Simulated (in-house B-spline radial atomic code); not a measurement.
# B97-1 excitations of the radium ion Ra⁸⁺

Method: B97-1. Computed with a B-spline radial code for spherical atoms: linear response of the closed shell [Xe] 4f14 5d10 6s2 with the functional's adiabatic kernel; scalar-relativistic (spin-free one-electron X2C), finite nucleus, no spin-orbit coupling, no double excitations, S, P, D and F terms only; shells from n = 4 respond. Only terms of natural parity with L up to 3 were computed.

Spin-orbit coupling is strong here, so these LS terms don't match observed levels.

Command:
```bash
python run_td.py task.json out
```
Settings (radii: box in bohr, nucleus in fm):
```
Z                        88
electrons                80
configuration            [Xe] 4f14 5d10 6s2
hamiltonian              x2c
method                   b97_1
box_radius               11.59
rms_radius               5.7211
intervals                68
```

Run time, properties included: 6.3 s on 1 thread of Arm Neoverse N1, with other jobs on the host.

The lowest states, in the order of their Tamm-Dancoff energies; the method's threshold (minus the highest occupied level) is 121.81 eV. Labels give the largest channel, * marks a mixed state, and oscillator strengths are full-response dipole values. Semilocal kernels can invert the small singlet-triplet splittings of Rydberg terms. Energies in eV:

```csv
state,full response,Tamm-Dancoff,oscillator strength
6s → 6p 3P,22.010,22.072,-
6s → 6p 1P,25.639,26.185,1.79
6s → 5f 3F,?,?,-
6s → 5f 1F,39.63,39.65,-
6s → 6d 3D,49.88,49.90,-
6s → 6d 1D,50.37,50.40,-
6s → 7s 3S,?,?,-
6s → 7s 1S,58.69,58.74,-
5d → 6p 3P,65.04,65.08,-
5d → 6p 3F,65.43,65.46,-
```

**Question.** Where does 6s → 5f 3F lie?

**Answer.** At 38.43 eV in full response, 38.48 eV in Tamm-Dancoff.

**Question.** Where does 6s → 7s 3S lie?

**Answer.** At 57.86 eV in full response, 57.87 eV in Tamm-Dancoff.

**Question.** How large is the singlet-triplet splitting of 6s → 6p (P terms) in Tamm-Dancoff?

**Answer.** 4.11 eV, from the unrounded values.

**Question.** What polarisabilities and dispersion coefficient does the method give?

**Answer.** Dipole 3.25 bohr³, quadrupole 4.249 bohr⁵, C6 12.7 hartree·bohr⁶ for two such species.
